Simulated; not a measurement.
Two structures of CH$_{7}$NO$_{2}$Si, closed shell, reached by relaxing down either side of one saddle point (PBE0-D4/def2-TZVP). Energies are electronic, without zero-point energy. Computed with an electronic-structure code (basis: def2-TZVPP and def2-QZVPP); correlated methods freeze the cores. Extrapolation: Hartree–Fock as exp(−7.88 √X), correlation as X^−2.97. First:

| atom | x (Å) | y (Å) | z (Å) |
| --- | --- | --- | --- |
| Si1 | -0.8326 | 0.7607 | -0.1889 |
| N2 | 0.3727 | -0.4135 | -0.4987 |
| C3 | 0.6916 | -1.5279 | 0.3713 |
| H4 | -2.2449 | 0.3400 | -0.2732 |
| O5 | -0.6789 | 1.9188 | -1.3401 |
| O6 | -0.6634 | 1.2628 | 1.3641 |
| H7 | 0.5884 | -0.5927 | -1.4674 |
| H8 | 0.4201 | -1.2778 | 1.3988 |
| H9 | 1.7641 | -1.7462 | 0.3614 |
| H10 | 0.1570 | -2.4483 | 0.1072 |
| H11 | 0.2002 | 2.2657 | -1.4996 |
| H12 | 0.2256 | 1.4582 | 1.6650 |

Second:

Si1  (-0.863, 1.176, 0.391)
N2  (-0.139, -0.560, -0.483)
C3  (0.163, -1.631, 0.469)
H4  (-0.817, -0.861, -1.176)
O5  (-0.411, 1.997, -1.038)
O6  (0.567, 1.373, 1.261)
H7  (0.690, -0.261, -0.990)
H8  (-0.751, -1.891, 1.004)
H9  (0.882, -1.249, 1.193)
H10  (0.564, -2.522, -0.019)
H11  (-1.114, 2.535, -1.405)
H12  (1.229, 1.893, 0.793)
(Å)

Task: Which bonds change from the first to the second?

Result: CH₇NO₂Si ([CH3][NH][SiH]([OH])[OH]) → SiH₂O₂ ([OH][Si][OH]) + CH₅N ([CH3][NH2]) (still joined by a long Si–N bond); bonds formed: N2–H4; bonds broken: Si1–H4; bonds weakened to dative contacts: Si1–N2.

Task: Give the saddle point's structure and its height above each. (To be estimated.)

Result: The calculation gives: 323.5 kJ/mol above the first and 177.5 kJ/mol above the second (CCSD(T) at an estimated basis limit (MP2 extrapolated from triple and quadruple zeta, plus CCSD(T) − MP2 in triple zeta)).
```xyz
12
angstrom
Si -0.9912 0.9574 0.0255
N -0.0586 -0.5682 -0.5757
C 0.4837 -1.5472 0.3448
H -1.4525 -0.5026 -0.4667
O -0.6600 2.0409 -1.1803
O -0.2713 1.3982 1.4465
H 0.3196 -0.6056 -1.5164
H -0.1386 -1.5570 1.2463
H 1.5018 -1.2990 0.6599
H 0.4835 -2.5527 -0.0836
H 0.2553 2.3048 -1.3134
H 0.5284 1.9308 1.4128
```

No T1 diagnostic of these runs exceeds 0.014. The restricted Hartree–Fock reference is unstable towards an unrestricted one at one or more of these structures.

Losses and insertions of silylenes and their heavier kin drive the gas-phase chemistry of silicon and germanium vapour deposition.

Labels in which every atom is bracketed show which atoms are joined, not bond orders.

For scale, one of the runs: CCSD(T)/def2-TZVPP, 264 basis functions, launched by `dft run in.yaml --threads 8 --pin off --events-out ev --progress --plain --max-ram 19148MiB`. The run took 110 s on 8 CPU threads of an Arm Neoverse V1 (shared host), with 6.7 GiB of host memory at its peak.
